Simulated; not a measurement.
The numbers below are computed, except where a source is named.
Species: the curium ion Cm71+. Configuration: [Ne] 3s2 3p4 3d7 4d2 (not the ground configuration). Code: a radial shooting solver on a logarithmic mesh with Libxc functionals. Model: scalar-relativistic Kohn-Sham, PBEsol, spin-unpolarised, spherical densities, point nucleus.

Radial electron density D(r) = 4 pi r^2 rho(r):

| r (bohr) | D(r) (e/bohr) |
|---|---|
| 0.0008358 | 22.32 |
| 0.0009349 | 25.68 |
| 0.001054 | 29.76 |
| 0.001188 | 34.38 |
| 0.001329 | 39.23 |
| 0.001499 | 45.01 |
| 0.00169 | 51.43 |
| 0.00189 | 57.98 |
| 0.002131 | 65.60 |
| 0.002384 | 73.20 |
| 0.002688 | 81.79 |
| 0.00303 | 90.70 |
| 0.003389 | 99.12 |
| 0.003821 | 108.0 |
| 0.004309 | 116.5 |
| 0.004819 | 123.7 |
| 0.005434 | 130.2 |
| 0.006127 | 135.3 |
| 0.006853 | 138.2 |
| 0.007726 | 139.3 |
| 0.008711 | 138.2 |
| 0.009744 | 135.4 |
| 0.01099 | 130.8 |
| 0.01239 | 125.5 |
| 0.01385 | 120.8 |
| 0.01562 | 117.4 |
| 0.01761 | 116.9 |
| 0.0197 | 120.1 |
| 0.02221 | 127.6 |
| 0.02484 | 138.2 |
| 0.02801 | 151.7 |
| 0.03158 | 165.0 |
| 0.03533 | 174.4 |
| 0.03983 | 178.6 |
| 0.04491 | 175.1 |
| 0.05023 | 165.2 |
| 0.05664 | 150.0 |
| 0.06386 | 134.5 |
| 0.07142 | 123.6 |
| 0.08053 | 118.4 |
| 0.0908 | 119.2 |
| 0.1016 | 121.7 |
| 0.1145 | 120.9 |
| 0.1291 | 112.1 |
| 0.1444 | 96.16 |
| 0.1628 | 73.93 |
| 0.1836 | 51.77 |
| 0.2053 | 35.17 |
| 0.2315 | 23.19 |
| 0.259 | 16.31 |
| 0.292 | 11.36 |
| 0.3292 | 7.421 |
| 0.3682 | 4.390 |
| 0.4151 | 2.071 |
| 0.4681 | 0.7739 |
| 0.5236 | 0.2431 |
| 0.5903 | 0.05274 |
| 0.6656 | 0.008220 |
| 0.7444 | 0.001040 |

D(r) has 3 maxima, at r = 0.00773, 0.0402, 0.107 bohr, and minima at 0.0169, 0.0838 bohr, inside which lie 1.89, 11.64 electrons.

The run behind this took 0.08 s of wall time on one thread (processor not recorded).
